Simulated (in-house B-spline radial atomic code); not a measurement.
# RPA and G0W0 on r2SCAN: Ra

Configuration [Rn] 7s2, mean-field start r2SCAN. Computed with a B-spline radial code for spherical atoms: all electrons, scalar-relativistic (spin-free one-electron X2C), finite nucleus, each spin shell either full or empty, empty states to l = 9 with an (l + 1/2)⁻⁴ tail; G0W0 by contour deformation at full frequency.

Without the two-electron picture change, the correlation of inner shells comes somewhat too large for so heavy an element.

Command:
```bash
python run_gw.py task.json out
```
Settings (radii: box in bohr, nucleus in fm):
```
Z                        88
electrons                88
configuration            [Rn] 7s2
hamiltonian              x2c
method                   r2scan
lmax                     9
rms_radius               5.7211
spin_polarised           False
box_radius               40
intervals                72
ion_configuration        [Rn] 7s1
```

Run time, properties included: 28 s on 1 thread of Arm Neoverse N1 (shared host).

Energies (hartree):

```
                                     term         value
                         mean-field total  -24981.41502
Hartree-Fock functional on these orbitals  -24974.61332
                      direct second order       -8.8618
                    second-order exchange        2.1836
                         SOSEX correction        2.0516
```

Q: What is the RPA correlation energy, and what remains with SOSEX?

A: RPA gives -7.785 hartree (-2.41 eV per electron); RPA + SOSEX gives -5.7334, and the second-order doubles -6.6782 hartree (no singles). RPA lacks exchange-type terms and so overcorrelates at short range.

Quasi-particle levels (eV):

| level | occupied | mean field | Σx - vxc | Σc | QP weight | G0W0 |
| --- | --- | --- | --- | --- | --- | --- |
| 7s | yes | -3.312 | -1.08 | ? | ? | ? |
| 6d | no | -1.135 | 3.61 | -2.30 | 0.693 | 0.167 |

G0W0 = mean field + (Σx - vxc) + Σc, with Σc (partial-wave tail included) taken at the quasi-particle energy. Only the outer levels were computed. Levels of low weight are left out. An empty level above zero is unbound and depends on the box.

Q: Where does G0W0 put 7s?

A: At -5.457 eV, with Σc = -1.06 eV and a quasi-particle weight of 0.831. The tabulated removal energy is 5.278 eV (NIST, measured); the calculation leaves out spin-orbit coupling, Breit and QED terms, and what these don't explain is the method's own error.

Q: What does it cost to remove one electron (to [Rn] 7s1) by differences of total energies, each species on its own start (correlation terms add to the Hartree-Fock functional)?

A: r2SCAN 4.984 eV, Hartree-Fock functional 4.324 eV, + RPA 5.612 eV, + RPA + SOSEX 5.316 eV, + second order 6.134 eV. Tabulated: 5.278 eV (NIST, measured); the calculation leaves out spin-orbit coupling, Breit and QED terms, and what these don't explain is the method's own error.
